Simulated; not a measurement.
**Nudged elastic band run: Cl2F2H3HfN**

The input (input.yaml):

```yaml
crystal:
  periodic: [false, false, false]
  atoms:
    - { symbol: Hf, position_ang: [-0.046582, -0.073396, 0.23925] }
    - { symbol: "N", position_ang: [-0.124415, -0.482762, 2.222661] }
    - { symbol: H, position_ang: [-0.665265, -1.236028, 2.614212] }
    - { symbol: H, position_ang: [0.361191, -0.015334, 2.968146] }
    - { symbol: F, position_ang: [1.735261, -0.14737, -0.472425] }
    - { symbol: Cl, position_ang: [-1.279735, 1.900273, -0.416644] }
    - { symbol: F, position_ang: [-0.998077, -1.554407, -0.493766] }
    - { symbol: Cl, position_ang: [1.638059, 2.469033, 1.647251] }
    - { symbol: H, position_ang: [0.741062, 3.333691, 1.373315] }
basis:
  gaussian: { orbitals: def2-SVP }
hamiltonian:
  xc: hf
neb:
  order_check: false
  images: 5
  f_tol: 0.05
  max_iterations: 60
  final_atoms:
    - { symbol: Hf, position_ang: [-0.13328378, 0.77560407, 0.10329522] }
    - { symbol: "N", position_ang: [0.53218838, -0.00377732, 2.31395671] }
    - { symbol: H, position_ang: [-0.23157171, 0.00781156, 2.97283228] }
    - { symbol: H, position_ang: [0.8608687, -0.95648089, 2.26090667] }
    - { symbol: F, position_ang: [1.66212016, 0.1739632, -0.2246725] }
    - { symbol: Cl, position_ang: [-0.75523873, 1.33579934, -2.13948069] }
    - { symbol: F, position_ang: [-1.45955607, -0.56998781, 0.45461757] }
    - { symbol: Cl, position_ang: [-0.39313139, 2.88811692, 1.22541487] }
    - { symbol: H, position_ang: [1.27910344, 0.54265094, 2.71512987] }
  initial_path:
    images:
      - { positions_ang: [[-0.046582, -0.073396, 0.23925], [-0.124415, -0.482762, 2.222661], [-0.665265, -1.236028, 2.614212], [0.361191, -0.015334, 2.968146], [1.735261, -0.14737, -0.472425], [-1.279735, 1.900273, -0.416644], [-0.998077, -1.554407, -0.493766], [1.638059, 2.469033, 1.647251], [0.741062, 3.333691, 1.373315]] }
      - { positions_ang: [[-0.02593597, -0.02923413, 0.15092867], [-0.08565955, -0.3497601, 2.32517049], [-0.73908915, -0.95535387, 2.75468127], [0.52769656, 0.04555929, 3.00645165], [1.78627483, -0.05932176, -0.53682422], [-1.24909381, 1.98204858, -0.53133317], [-0.96276722, -1.54548504, -0.59020951], [1.43719125, 2.47129557, 1.43462068], [0.67288205, 2.63395146, 1.66851413]] }
      - { positions_ang: [[-0.00528994, 0.01492774, 0.06260734], [-0.04690411, -0.2167582, 2.42767999], [-0.81291329, -0.67467974, 2.89515054], [0.69420212, 0.10645258, 3.04475729], [1.83728866, 0.02872648, -0.60122343], [-1.21845262, 2.06382416, -0.64602234], [-0.92745743, -1.53656308, -0.68665302], [1.2363235, 2.47355813, 1.22199037], [0.60470211, 1.93421192, 1.96371326]] }
      - { positions_ang: [[0.01535609, 0.05908961, -0.02571399], [-0.00814866, -0.0837563, 2.53018948], [-0.88673744, -0.39400561, 3.03561982], [0.86070767, 0.16734588, 3.08306294], [1.8883025, 0.11677473, -0.66562265], [-1.18781143, 2.14559974, -0.76071151], [-0.89214765, -1.52764111, -0.78309652], [1.03545576, 2.4758207, 1.00936005], [0.53652216, 1.23447238, 2.25891239]] }
      - { positions_ang: [[-0.03419053, 0.29792776, 0.01728908], [0.17196368, -0.05709664, 2.45811189], [-0.66834886, -0.26006655, 3.01469064], [0.86076135, -0.20726305, 2.80901085], [1.81290838, 0.13583755, -0.51863927], [-1.04362053, 1.87566627, -1.22030124], [-1.08128379, -1.20842335, -0.37052516], [0.55926004, 2.61325277, 1.08137833], [0.78404925, 1.00386523, 2.41098488]] }
      - { positions_ang: [[-0.08373715, 0.53676592, 0.06029215], [0.35207603, -0.03043698, 2.3860343], [-0.44996028, -0.1261275, 2.99376146], [0.86081502, -0.58187197, 2.53495876], [1.73751427, 0.15490038, -0.37165588], [-0.89942963, 1.6057328, -1.67989097], [-1.27041993, -0.88920558, 0.0420462], [0.08306433, 2.75068484, 1.1533966], [1.03157635, 0.77325808, 2.56305738]] }
      - { positions_ang: [[-0.13328378, 0.77560407, 0.10329522], [0.53218838, -0.00377732, 2.31395671], [-0.23157171, 0.00781156, 2.97283228], [0.8608687, -0.95648089, 2.26090667], [1.66212016, 0.1739632, -0.2246725], [-0.75523873, 1.33579934, -2.13948069], [-1.45955607, -0.56998781, 0.45461757], [-0.39313139, 2.88811692, 1.22541487], [1.27910344, 0.54265094, 2.71512987]] }
```

Run as:

```bash
$ dft run input.yaml --threads 2 --pin off --max-ram 3072MiB --backend cpu --events-out ev --progress --plain --runs-dir out
```

Output, in part (warnings, iteration lines, the closing report on the highest movable image, with atoms numbered from 0):

```
NEB end point (image 0): max|allowed force component| = 1.993e-2 eV/Å (the criterion of neb.relax_end_points is 1.000e-2)
NEB end point (image 6): max|allowed force component| = 1.692e-3 eV/Å (the criterion of neb.relax_end_points is 1.000e-2)
NEB iter   1: max|band force component| = 6.282e1 eV/Å  barrier→ = 10.2279 eV  barrier← = 12.2825 eV  Δτ_max = 0.2000 Å  (270 SCF iters)
NEB iter   2: max|band force component| = 8.986e0 eV/Å  barrier→ = 1.0429 eV  barrier← = 3.0975 eV  Δτ_max = 0.2000 Å  (201 SCF iters)
NEB iter   3: max|band force component| = 5.616e0 eV/Å  barrier→ = 0.4565 eV  barrier← = 2.5111 eV  Δτ_max = 0.2000 Å  (197 SCF iters)
NEB iter   4: max|band force component| = 1.866e0 eV/Å  barrier→ = 0.2285 eV  barrier← = 2.2832 eV  Δτ_max = 0.2000 Å  (180 SCF iters)
NEB iter   5: max|band force component| = 1.090e0 eV/Å  barrier→ = 0.1812 eV  barrier← = 2.2358 eV  Δτ_max = 0.1982 Å  (182 SCF iters)
NEB iter   6: max|band force component| = 1.141e0 eV/Å  barrier→ = 0.2454 eV  barrier← = 2.3000 eV  Δτ_max = 0.1004 Å  (184 SCF iters)
NEB iter   7: max|band force component| = 6.878e-1 eV/Å  barrier→ = 0.1750 eV  barrier← = 2.2296 eV  Δτ_max = 0.0997 Å  (189 SCF iters)
NEB iter   8: max|band force component| = 3.180e-1 eV/Å  barrier→ = 0.1639 eV  barrier← = 2.2186 eV  CI = image 2  Δτ_max = 0.1963 Å  (187 SCF iters)
NEB iter   9: max|band force component| = 7.162e-1 eV/Å  barrier→ = 0.1826 eV  barrier← = 2.2372 eV  CI = image 2  Δτ_max = 0.0994 Å  (187 SCF iters)
NEB iter  10: max|band force component| = 9.544e-1 eV/Å  barrier→ = 0.1848 eV  barrier← = 2.2394 eV  CI = image 2  Δτ_max = 0.0993 Å  (186 SCF iters)
NEB iter  11: max|band force component| = 1.124e0 eV/Å  barrier→ = 0.1968 eV  barrier← = 2.2514 eV  CI = image 2  Δτ_max = 0.1829 Å  (187 SCF iters)
NEB iter  12: max|band force component| = 1.440e0 eV/Å  barrier→ = 0.2627 eV  barrier← = 2.3173 eV  CI = image 2  Δτ_max = 0.1935 Å  (186 SCF iters)
NEB iter  13: max|band force component| = 1.547e0 eV/Å  barrier→ = 0.2934 eV  barrier← = 2.3480 eV  CI = image 2  Δτ_max = 0.2000 Å  (187 SCF iters)
NEB iter  14: max|band force component| = 9.850e-1 eV/Å  barrier→ = 0.3059 eV  barrier← = 2.3606 eV  CI = image 2  Δτ_max = 0.1974 Å  (186 SCF iters)
NEB iter  15: max|band force component| = 9.119e-1 eV/Å  barrier→ = 0.3399 eV  barrier← = 2.3945 eV  CI = image 2  Δτ_max = 0.2000 Å  (188 SCF iters)
NEB iter  16: max|band force component| = 3.810e-1 eV/Å  barrier→ = 0.3743 eV  barrier← = 2.4289 eV  CI = image 2  Δτ_max = 0.1146 Å  (184 SCF iters)
NEB iter  17: max|band force component| = 3.587e-1 eV/Å  barrier→ = 0.3590 eV  barrier← = 2.4136 eV  CI = image 2  Δτ_max = 0.0654 Å  (189 SCF iters)
NEB iter  18: max|band force component| = 1.243e-1 eV/Å  barrier→ = 0.3476 eV  barrier← = 2.4023 eV  CI = image 2  Δτ_max = 0.0381 Å  (190 SCF iters)
NEB iter  19: max|band force component| = 9.178e-2 eV/Å  barrier→ = 0.3475 eV  barrier← = 2.4022 eV  CI = image 2  Δτ_max = 0.0386 Å  (190 SCF iters)
NEB iter  20: max|band force component| = 5.356e-2 eV/Å  barrier→ = 0.3466 eV  barrier← = 2.4012 eV  CI = image 2  Δτ_max = 0.0643 Å  (192 SCF iters)
NEB iter  21: max|band force component| = 5.120e-2 eV/Å  barrier→ = 0.3462 eV  barrier← = 2.4008 eV  CI = image 2  Δτ_max = 0.0630 Å  (171 SCF iters)
NEB iter  22: max|band force component| = 3.581e-2 eV/Å  barrier→ = 0.3462 eV  barrier← = 2.4008 eV  CI = image 2  Δτ_max = 0.0000 Å  (348 SCF iters)
Total energy: -33234.67494123 eV, -1221.3517768184 hartree
Atom 0 at     0.069396     0.234381     0.115833 Å, force     0.004388    -0.006710     0.002724 eV/Å
Atom 1 at     0.019480     0.091841     2.246524 Å, force     0.013150     0.004613    -0.006609 eV/Å
Atom 2 at    -0.860477     0.110231     2.741379 Å, force    -0.001045     0.000638    -0.000154 eV/Å
Atom 3 at     0.611143    -0.568956     2.728769 Å, force    -0.002167    -0.004384    -0.001375 eV/Å
Atom 4 at     1.807432     0.088659    -0.660771 Å, force    -0.007704    -0.000155     0.007004 eV/Å
Atom 5 at    -1.604187     1.642962    -0.837962 Å, force     0.001334     0.000885    -0.000745 eV/Å
Atom 6 at    -0.600160    -1.489884    -0.334363 Å, force    -0.000869     0.004769     0.000538 eV/Å
Atom 7 at     1.217656     2.570417     1.466697 Å, force    -0.001587     0.003246    -0.001731 eV/Å
Atom 8 at     0.701215     1.514050     2.215895 Å, force    -0.005501    -0.002903     0.000346 eV/Å
Dipole moment:    -0.065738    -0.204385     0.807966 e Å
```

The forces met the threshold. Neighbouring images differ by up to 2.0 eV, so the band resolves the path poorly. A vibrational analysis at the climbing image gives one clearly imaginary mode, 600i cm⁻¹: a first-order saddle point. The orbitals stay closed-shell, which can raise the energy where a bond breaks towards radicals; this wasn't checked here.

Final band (atoms are numbered from 1 in the order of the input):

```csv
image,path coordinate (Å),energy (kcal/mol),Cl8–H9 (Å),Hf1–Cl8 (Å),N2–H9 (Å)
0,0.00,0.0,1.28,3.36,4.00
1,1.54,2.1,1.28,3.31,2.94
2,3.09,8.0,1.39,2.93,1.58
3,4.16,-37.7,2.38,2.49,1.01
4,5.23,-40.7,2.76,2.45,1.01
5,6.31,-44.5,2.89,2.42,1.01
6,7.38,-47.4,3.24,2.41,1.01
```

Time of the run: 4.4 min on 2 threads of Arm Neoverse V2, with other jobs on the host, peak memory 0.31 GiB.
